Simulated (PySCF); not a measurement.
Positional isomers: benzene formyl+trifluoromethyl. Gas-phase values, no solvent. One relaxed conformer stands for each flexible species; it need not be the lowest. Strings in code marks are SMILES.

Quantity: electronic energy of isomers of C8H5F3O relative to `O=Cc1ccc(C(F)(F)F)cc1` (O–C–C–C torsion 0°), in kJ/mol.

Case: `O=Cc1ccccc1C(F)(F)F` (O–C–C–C torsion 0°). Geometry of `c1(c(cccc1)C=O)C(F)(F)F` (neutral, multiplicity 1, Å):

```xyz
17

O     -1.3782     2.6569    -1.1548
C     -1.4584     1.5182    -0.7721
C     -0.2667     0.7451    -0.3042
C      0.9666     1.3973    -0.3236
C      2.1210     0.7485     0.0965
C      2.0494    -0.5678     0.5417
C      0.8257    -1.2319     0.5669
C     -0.3315    -0.5840     0.1469
C     -1.6431    -1.3283     0.1851
F     -2.1965    -1.4121    -1.0322
F     -1.5001    -2.5729     0.6415
F     -2.5338    -0.7146     0.9756
H     -2.4380     0.9952    -0.7538
H      0.9860     2.4287    -0.6792
H      3.0796     1.2703     0.0766
H      2.9511    -1.0861     0.8734
H      0.7668    -2.2625     0.9155
```

**Question.** Estimate the electronic energy of isomers of C8H5F3O relative to `O=Cc1ccc(C(F)(F)F)cc1` (O–C–C–C torsion 0°) that CAM-B3LYP-D3(BJ)/def2-TZVP // CAM-B3LYP-D3(BJ)/def2-SVP (PySCF) returns for this input.

**Answer.** 11.01 kJ/mol.
